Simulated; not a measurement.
Program: an electronic-structure code. Geometries: PBE0-D4/def2-TZVP. ΔE: electronic, gas phase. CBS: MP2 limit from def2 TZ/QZ plus the TZ coupled-cluster correction, frozen cores. Functionals use def2-TZVPP. B3LYP here is the variant with VWN-RPA as its local correlation; programs differ in this. Elements past krypton have def2 core potentials. For Sb outer-core shells are correlated without core-valence functions, which leaves a few kJ/mol of doubt a bond. Each species was taken in one conformer, which may not be the lowest.

Reaction (formal exchange of groups at a B–Si bond): `CB[SiH2]OC` + `[CH3][SbH2]` → `CB[CH2][SbH2]` + `CO[SiH3]`

CCSD(T)/CBS gives -66.9 kJ/mol.

Problem. Another level gave -57.1 kJ/mol. Which?
A. MP2/def2-TZVPP
B. SCS-MP2/def2-TZVPP
C. r2SCAN-D4/def2-TZVPP
D. B3LYP/def2-TZVPP

Solution. D. B3LYP -57.1, r2SCAN-D4 -62.4, MP2/def2-TZVPP -76.7, SCS-MP2/def2-TZVPP -71.0 kJ/mol.

Largest T1 diagnostic among the species: 0.013.

The D4 term adds −3.8 kJ/mol with B3LYP and −1.7 kJ/mol with PBE0; it sums over pairs of atoms, weighted by their polarisabilities, and B3LYP, whose exchange is more repulsive, gets the larger term. In def2-TZVPP, CCSD(T) changes the Hartree–Fock value by −11.4 kJ/mol (the triples alone add −2.9 kJ/mol) and MP2 changes it by −21.9 kJ/mol.

CCSD(T)/CBS has its own doubt, a few kJ/mol and more with outer-core shells, so smaller differences from it don't rank the levels.

Wall times of runs on species here (7 to 14 atoms): PBE0-D4/def2-TZVPP single point (4 runs), 2.3 to 4.1 s each; PBE0-D4/def2-TZVP vibrational analysis (3 runs), 37 s to 3.8 min each. They ran on 2 to 4 threads of Arm Neoverse V1 or Intel Xeon Platinum 8488C (where recorded). Some hosts were shared, so the times are rough. The program was a development build.
